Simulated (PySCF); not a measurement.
Dipole response of Rn (radon, neutral)

[Rn], closed-shell 1S. Calculation: PySCF 2.14, in aug-cc-pwCVTZ-DK3; scalar relativity by spin-free X2C-1e. Coupled (time-dependent) response in atomic units; α is the mean over directions.

```json
{"method": "PBE", "mean α (bohr³)": "35.29", "C₆ (like pair)": "438.8", "S(−4)": "213.9"}
```

S(−4) is the Cauchy moment in α(ω) = α(0) + S(−4) ω² + …

Reference α: 35 ± 2 bohr³ (recommended; Schwerdtfeger and Nagle, table of static dipole polarizabilities (2023 update)). Published C₆: 408.0 (Gould and Bucko (2016)).

α(iu) at PBE:

| u (hartree) | α(iu) (bohr³) |
| --- | --- |
| 0 | 35.29 |
| 0.0500 | 34.77 |
| 0.100 | 33.31 |
| 0.200 | 28.79 |
| 0.300 | 23.86 |
| 0.500 | 16.13 |
| 0.750 | 10.49 |
| 1.00 | 7.379 |
| 1.50 | 4.347 |
| 2.00 | 2.953 |
| 3.00 | 1.681 |
| 5.00 | 0.7777 |

Spin-orbit coupling, which splits the p, d and f shells strongly at this Z, is absent.
